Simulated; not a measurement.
Values are calculated unless marked as measured or tabulated.
Ne, configuration [Ne].

Code: a radial shooting solver on a logarithmic mesh with Libxc functionals. Model: Dirac Kohn-Sham, PBE, spin-unpolarised, spherical densities, point nucleus; speed of light set to 274.072 atomic units (2 times the physical value, a model run).

Energy parts (eV):
| part | energy |
|---|---|
| total | -3507.633 |
| kinetic | 3501.365 |
| electron-nucleus | -8464.267 |
| Hartree | 1792.113 |
| exchange-correlation | -336.844 |

Orbitals (lengths in bohr, moments of r in powers of bohr; r(max) is where P^2 peaks):
orbital	occ.	eigenvalue (eV)	r(max)	<r^2>
1s1/2	2	-829.9354	0.1028	0.03373
2s1/2	2	-36.3091	0.6820	0.9857
2p1/2	2	-13.3608	0.6220	1.297
2p3/2	4	-13.3350	0.6224	1.299

The highest occupied level is 2p3/2 at -13.335 eV. The density falls to 0.001 e/bohr^3 at r = 2.98 bohr.

The run behind this took 0.07 s of wall time on one thread (processor not recorded).
